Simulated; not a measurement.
Consider the redistribution: `O=C=[N][GeH3]` + `F[Si]([SiH3])(Cl)Cl` → `F[Si](Cl)(Cl)[GeH3]` + `O=C=N[SiH3]`.

Gas-phase electronic energies from the program, PBE0-D4/def2-TZVP geometries. CCSD(T)/CBS is the MP2 limit (def2-TZVPP, def2-QZVPP) plus CCSD(T) − MP2 in def2-TZVPP, frozen cores. Functionals use def2-TZVPP. For Ge outer-core shells are correlated without core-valence functions, which leaves a few kJ/mol of doubt a bond. Scalar relativity is left out up to krypton.

(1) Is it downhill or uphill in electronic energy at CCSD(T)/CBS, and by how much? (An estimate is asked.)

(2) What do these levels give: PBE-D4, PBE, revPBE, LC-ωPBE, HF/def2-QZVPP, SCS-MP2/def2-QZVPP? (An estimate is asked.)

Largest T1 diagnostic among the species: 0.016.

Answers

(1) Computed: Downhill: ΔE = -59.5 kJ/mol.

(2) The program gave: PBE-D4 -55.6, PBE -55.9, revPBE -53.7, LC-ωPBE -57.3, HF/def2-QZVPP -57.9, SCS-MP2/def2-QZVPP -59.0 kJ/mol.

At CCSD(T), def2-SVP lies +7.2 kJ/mol from the extrapolated value and def2-TZVPP +4.4 kJ/mol. Leaving LDA and LC-ωPBE aside and taking each functional with its dispersion term where it has one, the values, not all of them listed here, spread over 9.8 kJ/mol, from BHLYP-D4 to revPBE-D4. LDA lies −6.0 kJ/mol from PBE without D4.

Wall times of runs on species here (7 to 8 atoms): revPBE-D4/def2-TZVPP single point (4 runs), 1 to 2 s each; PBE0-D4/def2-TZVP vibrational analysis (4 runs), 55 s to 2.1 min each. They ran on 2 to 4 threads of AMD EPYC 7R13 or Arm Neoverse V2 (where recorded). Some hosts were shared with other jobs. The program was a development build.
